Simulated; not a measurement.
All-electron atom: Co+ in [Ar] 3d8. Method: scalar-relativistic Kohn-Sham, r2SCAN, spin-unpolarised, spherical densities, finite nucleus; meta-GGA in the generalised Kohn-Sham scheme; Fermi nuclear charge, rms radius 3.7875 fm; computed with a radial shooting solver on a logarithmic mesh with Libxc functionals.

Radial electron density D(r) = 4 pi r^2 rho(r):

```
   r/bohr * D(r) (the largest magnitude, 36.7, reaches the edge; | marks zero)
 0.004413 |   *
 0.005656 |     *
 0.007247 |         *
 0.009287 |             *
   0.0119 |                   *
  0.01525 |                          *
  0.01939 |                                  *
  0.02484 |                                         *
  0.03184 |                                              *
   0.0408 |                                                *
  0.05228 |                                             *
    0.067 |                                        *
  0.08585 |                                     *
     0.11 |                                         *
    0.141 |                                                 *
   0.1792 |                                                      *
   0.2297 |                                                *
   0.2943 |                                 *
   0.3771 |                      *
   0.4833 |                      *
   0.6193 |                           *
   0.7936 |                         *
    1.017 |                 *
    1.303 |        *
    1.657 |   *
    2.123 | *
    2.721 |*
    3.486 *
    4.468 *
```

D(r) has 3 maxima, at r = 0.0392, 0.179, 0.666 bohr, and minima at 0.0852, 0.418 bohr, inside which lie 2.11, 10.73 electrons.

The calculation behind this took 0.11 s of wall time on one thread of Arm Neoverse N1. The host was shared, so the time is rough.
